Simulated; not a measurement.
Program: an electronic-structure code. Geometries: PBE0-D4/def2-TZVP. ΔE: electronic, gas phase. CBS: MP2 limit from def2 TZ/QZ plus the TZ coupled-cluster correction, frozen cores. This one scheme is used for every species. Functionals use def2-TZVPP. B3LYP here is the variant with VWN-RPA as its local correlation; programs differ in this. For Ga outer-core shells are correlated without core-valence functions, which leaves a few kJ/mol of doubt a bond. Scalar relativity is left out up to krypton. One conformer a species, not always the lowest.

Consider the cleavage of the Ga–Si bond: `C[SiH2]S[SiH2][GaH2]` + `BO` → `B[O][GaH2]` + `C[SiH2]S[SiH3]`.

```
         level  ΔE (kJ/mol)
        B97M-V        -43.4
      B3LYP-D4        -41.6
    r2SCANh-D4        -39.6
        revPBE        -40.4
        r2SCAN        -42.3
          PBE0        -35.8
 CCSD/def2-SVP        -58.0
CCSD/CBS(def2)        -43.2
```

Problem. What does CCSD(T)/CBS give? (Best estimate.)

Solution. The program gave: -38.6 kJ/mol. The listed levels differ from it by -4.8, -3.0, -1.0, -1.8, -3.7, 2.8, -19.4, -4.6 kJ/mol.

Largest T1 diagnostic among the species: 0.016.

At CCSD(T), def2-SVP lies −16.1 kJ/mol from the extrapolated value and def2-TZVPP −6.0 kJ/mol. From BLYP to BHLYP (50 % exact exchange), in def2-TZVPP and without D4, ΔE moves by −4.1 kJ/mol. The D4 term adds +15.5 kJ/mol with B3LYP and +8.6 kJ/mol with PBE0; it sums over pairs of atoms, weighted by their polarisabilities, and B3LYP, whose exchange is more repulsive, gets the larger term.

CCSD(T)/CBS has its own doubt, a few kJ/mol and more with outer-core shells, so smaller differences from it don't rank the levels.

Wall-clock times of runs on species here (5 to 14 atoms): PBE0-D4/def2-TZVPP single point (4 runs), 0.65 to 6.5 s each on 2 to 4 threads, plus one NVIDIA H100 GPU for one of the runs; PBE0-D4/def2-TZVP vibrational analysis (4 runs), 13 s to 2.5 min each on 2 to 4 threads, plus one NVIDIA H100 GPU for one of the runs. They ran on various AMD EPYC and Arm Neoverse processors (where recorded). Some hosts and some GPUs were shared with other jobs. The program was a development build.
